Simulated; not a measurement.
Reaction (atomization): `CO[SiH](N)S` → C• + 7 H• + N• + O• + S• + Si•

Program: an electronic-structure code. Geometries: PBE0-D4/def2-TZVP. ΔE: electronic, gas phase. CCSD(T)/CBS is the MP2 limit (def2-TZVPP, def2-QZVPP) plus CCSD(T) − MP2 in def2-TZVPP, frozen cores. This one scheme is used for every species, atoms too. For atomizations the MP2-based limit and the directly extrapolated one differ by several kJ/mol either way, and by 10 to 25 for some Ge, Se and Sn compounds, so smaller differences from it don't rank the levels. Functionals use def2-TZVPP. No spin–orbit coupling; open shells (•) take unrestricted orbitals. Spin–orbit coupling would lower the free atoms: a little for C, O, S, Si. Each species was taken in one conformer, which may not be the lowest.

```
             level  ΔE (eV)  difference from CCSD(T)/CBS
       LDA (SPW92)    50.97                         6.24
           BLYP-D4    44.54                        -0.19
            B97M-V    44.76                         0.03
            B2PLYP    44.07                        -0.66
           r2SCAN0    43.83                        -0.90
     CCSD/def2-SVP    40.83                        -3.90
    MP2/def2-TZVPP    43.95                        -0.78
CCSD(T)/def2-TZVPP    43.35                        -1.38
     HF/def2-QZVPP    31.81                       -12.92
      HF/CBS(def2)    31.82                       -12.91
       CCSD(T)/CBS    44.73                            0
```

**Question.** What do rigid-rotor, harmonic-oscillator terms from PBE0-D4/def2-TZVP frequencies (298.15 K, 1 bar) make of the CCSD(T)/CBS value? (An estimate is asked.)

**Answer.** The calculation gave: ΔZPE = -2.38 eV, ΔH = +42.86 eV, ΔS = 1239 J/(mol·K), ΔG = +39.03 eV. Open shells count their whole term as degenerate.

Largest T1 diagnostic among the species: 0.012.

In def2-TZVPP, CCSD(T) changes the Hartree–Fock value by +11.64 eV (the triples alone add +0.65 eV) and MP2 changes it by +12.23 eV; breaking electron pairs costs correlation energy, which Hartree–Fock lacks. Leaving LDA and LC-ωPBE aside and taking each functional with its dispersion term where it has one, the values, not all of them listed here, spread over 1.85 eV, from BHLYP-D4 to PBE-D4. LDA lies +6.04 eV from PBE without D4, its usual overbinding. From r2SCAN to r2SCAN0 (25 % exact exchange), in def2-TZVPP and without D4, ΔE moves by −0.71 eV: exact exchange takes away binding that semilocal exchange gives to molecules.

Wall-clock times of runs on species here (12 atoms): BLYP-D4/def2-TZVPP single point, 0.9 s; PBE-D4/def2-TZVPP single point, 1.2 s; BHLYP-D4/def2-TZVPP single point, 1.4 s; B97M-V/def2-TZVPP single point, 2.9 s; PBE0-D4/def2-TZVP relaxation, 22 s; PBE0-D4/def2-TZVP vibrational analysis, 72 s. They ran on 4 threads of AMD EPYC 9R45. The hosts were shared, and the program was a development build.
